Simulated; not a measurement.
Two isomers of C3H9BO: A = `BOC(C)C`, B = `CBCCO`.

Isolated molecules relaxed with PBE0-D4/def2-TZVP; ΔE leaves out vibrations. CCSD(T)/CBS is the MP2 limit (def2-TZVPP, def2-QZVPP) plus CCSD(T) − MP2 in def2-TZVPP, frozen cores. Functionals use def2-TZVPP. B3LYP here is the variant with VWN-RPA as its local correlation; programs differ in this. Each species was taken in one conformer, which may not be the lowest.

A:

```xyz
14

B    -0.983    1.201    1.620
O    -0.938    0.528    0.465
C     0.262   -0.079   -0.023
C     0.034   -1.571   -0.117
C     0.602    0.546   -1.357
H     0.007    1.316    2.296
H    -2.038    1.671    1.936
H     1.064    0.127    0.697
H     0.931   -2.069   -0.491
H    -0.210   -1.990    0.861
H    -0.792   -1.786   -0.800
H    -0.210    0.381   -2.070
H     1.514    0.103   -1.763
H     0.757    1.622   -1.254
```

B:

Z-matrix (Å, degrees):
```
C
B 1 1.558
H 1 1.102 2 105.9
H 1 1.091 2 116.3 3 -118.9
H 1 1.094 2 112.5 3 113.7
C 2 1.563 1 125.4 3 103.4
H 2 1.203 1 117.9 3 -73.7
C 6 1.514 2 118.4 1 4.6
H 6 1.102 2 107.2 1 130.3
H 6 1.101 2 106.7 1 -119.4
O 8 1.414 6 113.6 2 -174.1
H 8 1.093 6 110.3 2 -56.1
H 8 1.100 6 110.0 2 61.4
H 11 0.961 8 108.1 6 -55.0
```

Question: Which isomer does CCSD(T)/CBS put lower? Give the gap. (Best estimate.)

Answer: Computed: A, by 117.4 kJ/mol.

Question: Give E(B) − E(A) in kJ/mol with CCSD(T)/def2-TZVPP, BLYP-D4, HF/def2-TZVPP, PBE0-D4, r2SCAN-D4, MP2/def2-TZVPP, B3LYP. (Best estimate.)

Answer: The calculation gave: CCSD(T)/def2-TZVPP 120.5, BLYP-D4 120.3, HF/def2-TZVPP 122.6, PBE0-D4 108.4, r2SCAN-D4 112.8, MP2/def2-TZVPP 121.3, B3LYP 117.1. None reverses the order clearly.

Question: Does the order hold for the free energy at 298.15 K (harmonic terms from PBE0-D4)? (Best estimate.)

Answer: the program gave: Yes: G(B) − G(A) = +109.5 kJ/mol, for one conformer each. Modes under 60 cm⁻¹, often nearly free rotors, make the harmonic entropy too high.

Largest T1 diagnostic: 0.012.

Leaving LDA and LC-ωPBE aside and taking each functional with its dispersion term where it has one, the values, not all of them listed here, spread over 13.2 kJ/mol, from HSE06-D4 to CAM-B3LYP-D4. LDA lies +5.8 kJ/mol from PBE without D4. At CCSD(T), def2-SVP lies +26.1 kJ/mol from the extrapolated value and def2-TZVPP +3.0 kJ/mol.

Wall-clock times of runs on species here (14 atoms): BLYP-D4/def2-TZVPP single point (2 runs), 1.9 s each; LC-wPBE/def2-TZVPP single point, 2.8 s; CAM-B3LYP-D4/def2-TZVPP single point (2 runs), 2.8 to 3.4 s each; CCSD(T)/def2-SVP single point (2 runs), 6 to 7 s each; PBE0-D4/def2-TZVP relaxation (2 runs), 18 to 70 s each; CCSD(T)/def2-TZVPP single point (2 runs), 2.4 to 3.6 min each. They ran on 4 threads of virtual AMD Turin (where recorded). Some hosts were shared, and the program was a development build.
